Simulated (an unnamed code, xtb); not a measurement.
## C3H8OSeSi: which of two isomers lies lower

We compare a, `O[Si@H]([SeH])C1CC1`, a singlet, with b, `C[Si@@H]1OCC[Se]1`, a singlet. Both are isolated molecules in the gas phase, relaxed with PBE-D3(BJ)/def2-SVP; the shapes shown needn't be the lowest conformers.

a (Å):

```xyz
14

C    -0.4549   -1.6654    0.5352
C     0.8392   -1.6763   -0.2648
C    -0.4423   -1.2655   -0.9312
O    -2.3563   -0.4659    2.2665
Se    0.0421    1.6720    1.3509
Si   -0.7123   -0.4390    1.9119
H    -2.6274    0.1659    2.9561
H     0.1288   -0.7564    3.1218
H    -0.9374    1.8005    0.2402
H    -0.8944   -2.6561    0.7504
H     1.5781   -0.8851   -0.0540
H     1.2763   -2.6557   -0.5141
H    -0.9130   -1.9576   -1.6465
H    -0.5682   -0.2000   -1.1844
```

b (Å):

```yaml
atoms:
  - { symbol: C, position_ang: [-0.5231, 1.6629, 2.9248] }
  - { symbol: C, position_ang: [0.8075, -0.1439, -0.2812] }
  - { symbol: C, position_ang: [0.4564, 0.8988, -1.3410] }
  - { symbol: O, position_ang: [-0.2402, -0.2876, 0.6669] }
  - { symbol: Se, position_ang: [-0.1845, 2.5571, -0.4274] }
  - { symbol: Si, position_ang: [-1.0080, 1.1317, 1.1917] }
  - { symbol: H, position_ang: [-0.8294, 0.8943, 3.6642] }
  - { symbol: H, position_ang: [0.5707, 1.8200, 2.9988] }
  - { symbol: H, position_ang: [-1.0315, 2.6130, 3.1904] }
  - { symbol: H, position_ang: [-2.4901, 0.8882, 1.1319] }
  - { symbol: H, position_ang: [1.7616, 0.1408, 0.2222] }
  - { symbol: H, position_ang: [0.9632, -1.1331, -0.7661] }
  - { symbol: H, position_ang: [1.3384, 1.1819, -1.9479] }
  - { symbol: H, position_ang: [-0.3496, 0.5430, -2.0123] }
```

Problem. Which of the two would you expect CCSD(T)/def2-SVP + ΔMP2/def2-TZVPP electronic energies to favour?

Solution. Structure b; the calculation gives E(b) − E(a) = −13.0 kcal/mol.

How the difference moves with the method:

```tsv
level	geometry	E(b) − E(a) (kcal/mol)	departure from the last row (kcal/mol)	job, with rough time for the two
GFN2-xTB	GFN2-xTB	−16.4	−3.4	optimisation
HF/STO-3G	GFN2-xTB	−47.8	−34.8	single point, 1.2 s
r2SCAN-D4/def2-SVP	GFN2-xTB	−13.6	−0.6	single point, 5.3 s
PBE-D3(BJ)/def2-SVP	PBE-D3(BJ)/def2-SVP	−13.6	−0.6	optimisation, 75 s
HF/def2-SVP	PBE-D3(BJ)/def2-SVP	−12.9	+0.1	part of the CCSD(T) run
MP2/def2-SVP	PBE-D3(BJ)/def2-SVP	−10.2	+2.8	part of the CCSD(T) run
CCSD(T)/def2-SVP	PBE-D3(BJ)/def2-SVP	−11.5	+1.5	single point
CCSD(T)/def2-SVP + ΔMP2/def2-TZVPP	PBE-D3(BJ)/def2-SVP	−13.0		single point, 2.3 min
```

As drawn, b has 1 C–O, 1 C–Se, 2 C–H in place of 2 C–C, 1 O–H, 1 Se–H. Structure a has a 3-membered ring, b a 5-membered ring.

None of the levels shown reverses the order. The largest departure from CCSD(T)/def2-SVP + ΔMP2/def2-TZVPP is that of HF/STO-3G, 34.8 kcal/mol. The last row adds to CCSD(T) the change of the MP2 difference between the two basis sets, here −1.5 kcal/mol.

With thermal terms from frequencies at re-optimised GFN2-xTB minima (ideal gas, soft modes damped towards free rotors, one conformer each, 298.15 K, 1 atm): the zero-point term adds +2.9 kcal/mol; ΔH is −10.6 and ΔG −9.3 kcal/mol.

The correlated steps freeze 18 core orbitals; the filled d shell of Se is correlated, in a basis made for valence electrons. Codes used: unnamed code, xtb 6.7.1; the last row on 2 threads of Intel(R) Xeon(R) Processor @ 2.70GHz on a shared host.
